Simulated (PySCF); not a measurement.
## MTl for M along the halogens

r²SCAN with double-zeta basis sets in PySCF, for the lowest determinant that a PBE0 search found; no spin–orbit coupling. De refers to high-spin ground-configuration atoms. A positive dipole means M(−)Tl(+).

```
 M     basis  state (unpaired electrons)  Re (Å)  ωe (cm⁻¹)  De (eV)  μ (D)
 F  def2-SVP      singlet (closed shell)   2.097        510     5.05   3.50
Cl  def2-SVP      singlet (closed shell)   2.523        298     4.44   4.10
 I  def2-SVP      singlet (closed shell)   2.869        150     3.63   4.54
At  def2-SVP      singlet (closed shell)   2.948        126     3.39   4.27
```

Problem. The row for M = Br is missing. Estimate Re, ωe and De as the mean of the rows for Cl and I, and compare with the calculation.

Solution. The means are 2.696 Å, 224 cm⁻¹ and 4.04 eV. r²SCAN in def2-SVP gives TlBr as a singlet (closed shell) with Re = 2.670 Å, ωe = 195 cm⁻¹, De = 4.11 eV, so the estimate is off by +2.6 pm, +15 % and -0.08 eV.

These are scalar-relativistic numbers at best; spin–orbit coupling would shift them, the dissociation energy most.
